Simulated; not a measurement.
Abridged output of a molecular run:

```
Functional definition: HF
1648 factors; integrals over basis functions are off by at most 1.4e-3 eV
mean field evaluation 1: about -12286.7035 eV, gradient 3.9e1 eV
mean field evaluation 2: about -12286.9855 eV, gradient 3.9e1 eV
mean field evaluation 4: about -12290.7661 eV, gradient 4.5e0 eV
mean field evaluation 8: about -12290.8351 eV, gradient 2.4e-1 eV
mean field -12290.83539151 eV, -451.6798696107 hartree, gradient 1.8e-6 eV, S^2 0.000000; 0 other end points of the search recorded, 0 dependent functions left out
9 core orbitals not correlated: weight in the atoms' cores, before any rotation towards them, 1.000 or more for the frozen orbitals, at most 0.000 for the correlated occupied ones
reference -12290.83539151 eV, -451.6798696107 hartree; 15, 15 occupied and 254, 254 virtual orbitals, 1648 factors
second order -24.17654951 eV of doubles, -0.00000000 eV of singles
cycle   1  -24.62702801 eV  change   -4.5e-1 eV  update   1.0e-1
cycle   2  -25.25376560 eV  change   -6.3e-1 eV  update   3.0e-2
cycle   3  -25.37150796 eV  change   -1.2e-1 eV  update   1.5e-2
cycle   4  -25.36084275 eV  change    1.1e-2 eV  update   3.6e-3
cycle   5  -25.36102906 eV  change   -1.9e-4 eV  update   1.8e-3
cycle   6  -25.36165523 eV  change   -6.3e-4 eV  update   5.8e-4
cycle   7  -25.36127505 eV  change    3.8e-4 eV  update   2.3e-4
cycle   8  -25.36117703 eV  change    9.8e-5 eV  update   7.9e-5
cycle   9  -25.36120424 eV  change   -2.7e-5 eV  update   3.0e-5
perturbative correction -0.97205439 eV, -0.0357223398 hartree
Total energy: -12317.16865014 eV, -452.6475990159 hartree
```

Its atoms:

Cartesian coordinates in Å:
```
C 1.426 -0.368 -0.104
N 0.163 -0.235 0.613
C -0.814 0.822 0.056
O -0.230 1.752 -0.790
Al -1.466 -0.991 -0.295
H 1.227 -0.496 -1.167
H 1.952 -1.252 0.260
H 2.068 0.509 0.016
H 0.320 -0.147 1.609
H -1.275 1.284 0.934
H 0.188 2.451 -0.276
H -2.562 -1.531 0.723
H -0.993 -1.799 -1.578
```

Task: Which basis set was used?
A. def2-TZVPP
B. cc-pV(Q+d)Z
C. cc-pV(D+d)Z
D. def2-TZVPPD

Result: A. It gives 278 functions.

Task: Write the keys of the input that set method, charge and spin (a neutral closed shell needs none for the last two).

Result: 
```yaml
correlation: {method: ccsd_t}
```

Wall time of a run on this molecule (13 atoms): CCSD(T)/def2-TZVPP single point, 2.9 min. It ran on 4 threads of Arm Neoverse V2. The host was shared, and the program was a development build.
